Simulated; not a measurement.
Species: Rg. Configuration: [Rn] 5f14 6d10 7s1 (a chosen configuration; the ground configuration is not known).

Method: scalar-relativistic Kohn-Sham, B86b exchange with PBE correlation, spin-polarised, spherical densities, finite nucleus; open shells are filled with parallel spins first (spin-orbit coupling, left out, can overturn this in heavy ions); Fermi nuclear charge, rms radius 6.05 fm (estimated from 0.836 A^(1/3) + 0.57 fm); computed with a radial shooting solver on a logarithmic mesh with Libxc functionals.

Energy parts (eV):
| part | energy |
|---|---|
| total | -1245836.67 |
| kinetic | 1635673.48 |
| electron-nucleus | -3308726.44 |
| Hartree | 445540.40 |
| exchange-correlation | -18324.11 |

Orbitals (lengths in bohr, moments of r in powers of bohr; r(max) is where P^2 peaks):
orbital,occ.,eigenvalue (eV),r(max),<1/r>
1s up,1,-187493.5,0.005402,182.7
1s down,1,-187493.5,0.005402,182.7
2s up,1,-37989.71,0.03492,43.16
2s down,1,-37989.70,0.03492,43.16
2p up,3,-28733.50,0.03224,30.99
2p down,3,-28733.50,0.03224,30.99
3s up,1,-10148.60,0.1010,15.41
3s down,1,-10148.59,0.1010,15.41
3p up,3,-7675.716,0.1092,12.12
3p down,3,-7675.710,0.1092,12.12
3d up,5,-6143.309,0.09050,10.92
3d down,5,-6143.303,0.09050,10.92
4s up,1,-2876.410,0.2238,6.739
4s down,1,-2876.401,0.2238,6.739
4p up,3,-2075.977,0.2499,5.503
4p down,3,-2075.965,0.2499,5.503
4d up,5,-1492.733,0.2526,4.924
4d down,5,-1492.720,0.2526,4.924
4f up,7,-947.0875,0.2131,4.566
4f down,7,-947.0760,0.2131,4.566
5s up,1,-732.8126,0.4468,3.186
5s down,1,-732.7999,0.4468,3.186
5p up,3,-467.5194,0.5109,2.612
5p down,3,-467.5035,0.5109,2.612
5d up,5,-256.4072,0.5624,2.227
5d down,5,-256.3830,0.5624,2.227
6s up,1,-125.8192,0.8908,1.436
6s down,1,-125.7926,0.8909,1.436
5f up,7,-63.1461,0.6256,1.779
5f down,7,-63.1166,0.6256,1.779
6p up,3,-56.1394,1.085,1.095
6p down,3,-56.0669,1.085,1.097
7s up,1,-8.6248,2.158,0.4943
7s down,0,-8.0052,2.151,0.4937
6d up,5,-6.5500,1.448,0.7001
6d down,5,-6.1680,1.441,0.7062

The highest occupied level is 6d down at -6.168 eV. The configuration is held as typed, so some empty levels lie below it. Summed over all electrons, <r^2> = 78.22 bohr^2, which gives a Langevin (diamagnetic) susceptibility term of -62 x 10^-6 cm^3/mol.

Timing: the run behind this took 0.51 s on one thread (processor not recorded).
